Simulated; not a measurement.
Question: Isoelectronic series with 61 electrons, each ion in its NIST ground configuration. Method: scalar-relativistic Kohn-Sham, PBE, spin-polarised, spherical densities, finite nucleus; open shells are filled with parallel spins first (spin-orbit coupling, left out, can overturn this in heavy ions); Fermi nuclear charge, rms radius of each element as measured or else 0.836 A^(1/3) + 0.57 fm; computed with a radial shooting solver on a logarithmic mesh with Libxc functionals. Total energies (hartree) and mean radii <r> (bohr) (* marks an orbital that is empty in some or all of the ions):

ion             configuration  E (hartree)   4f up  5s down*   5s up  4d down
Pm               [Xe] 4f5 6s2  -10020.1236   1.042     1.454   1.434   0.6888
Eu2+                 [Xe] 4f7  -10842.9751  0.9373     1.396   1.371   0.6553
Tb4+                 [Xe] 4f7  -11705.1971  0.7725     1.281   1.261   0.6193
Ho6+    [Kr] 4d10 4f9 5s2 5p4  -12605.8927  0.7215     1.199   1.190   0.5913
Tm8+   [Kr] 4d10 4f11 5s2 5p2  -13547.4373  0.6774     1.129   1.126   0.5664
Lu10+  [Kr] 4d10 4f12 5s2 5p1  -14530.7657  0.6236     1.059   1.057   0.5410
Ta12+      [Kr] 4d10 4f13 5s2  -15556.3985  0.5797    0.9967  0.9956   0.5177
Ir16+      [Kr] 4d10 4f13 5s2  -17734.7251  0.4973    0.8794  0.8787   0.4708
Au18+      [Kr] 4d10 4f13 5s2  -18888.8308  0.4659    0.8304  0.8297   0.4501
Tl20+      [Kr] 4d10 4f13 5s2  -20087.3566  0.4389    0.7864  0.7858   0.4310
Bi22+      [Kr] 4d10 4f13 5s2  -21331.2375  0.4153    0.7467  0.7462   0.4133
At24+      [Kr] 4d10 4f14 5s1  -22623.9158  0.3987    0.7140  0.7141   0.3988
Fr26+      [Kr] 4d10 4f14 5s1  -23962.1824  0.3796    0.6807  0.6809   0.3835
Ac28+      [Kr] 4d10 4f14 5s1  -25349.6612  0.3625    0.6502  0.6504   0.3694
Pa30+      [Kr] 4d10 4f14 5s1  -26787.0453  0.3469    0.6221  0.6223   0.3562
Np32+      [Kr] 4d10 4f14 5s1  -28275.8346  0.3328    0.5961  0.5962   0.3439

Estimate the row of Re14+ ([Kr] 4d10 4f13 5s2).

Answer: E (hartree) -16624.1811; 4f up 0.5345; 5s down* 0.9345; 5s up 0.9336; 4d down 0.4933.

Time and hardware: 17 timed runs behind this took 0.23 to 0.27 s of wall time each (median 0.24 s), on one thread (processor not recorded).
